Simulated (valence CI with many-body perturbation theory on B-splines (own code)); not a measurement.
**Og⁶⁹⁺: key properties**

Computed by relativistic CI+MBPT: three valence electrons over a frozen Dirac-Fock core [Kr] 4d10, radial functions for each j: 7 s, 7 p, 7 d, 7 f, 4 g, 2 h, with the one-electron correlation potential Σ1 (screened to all orders), the two-electron term Σ2, the three-electron term Σ3, Breit, model QED; selected single and double excitations, second order for the rest, scaled by the run's own slope (own B-spline code, finite nucleus).

The last digits are not significant, and no measured levels were compared; by estimate large intervals hold to a few tenths of a per cent, small ones and those within an open d or f shell to about a per cent. The list stops below the first excitations out of the core. Only levels of the ground parity were solved; by the run's estimate the other parity begins above the list, which can be wrong where configurations are misplaced. The start configuration was taken from a lighter ion of the sequence.

Levels are named by their leading jj configuration (3d3/2^4 stands for four electrons in 3d with j = 3/2), which in mixed levels can hold well under half, so a name can repeat and another be missing.

Rates and lifetimes use the calculated energies. Strong lines usually hold to 10 to 20 %, long lifetimes can be off by a factor of two.

(1) What is the ground level?

(2) Name the longest-lived excited levels whose lifetime is computed, and their main decay.

(3) What is the ionisation energy?

(4) How well does LS coupling describe the low levels?

## Answers

(1) (4f5/2^3) J=9/2, composition 53 % 4f³ ⁴I° + 37 % 4f³ ²H° + 8 % 4f³ ²G°, g = 0.824.

(2) (4f5/2^3) J=5/2 at 18.67 eV lives 28.1 ms, mostly by M1 to (4f5/2^3) J=3/2. The lifetime of (4f5/2^3) J=3/2 is too uncertain to give, and may be longer.

(3) 4918.8 eV.

(4) Among the lowest 20 levels the leading LS term, summed over configurations, holds 51 % on average. For single configurations the figures are 51 % in LS and 99 % in jj coupling. Terms mix most in the J = 3/2 level at 67.34 eV, where the leading one holds 34 %.

Timing: the calculation behind this took 36 s (wall time) on one thread of Intel Xeon at 2.3 GHz. The host was shared with other jobs.
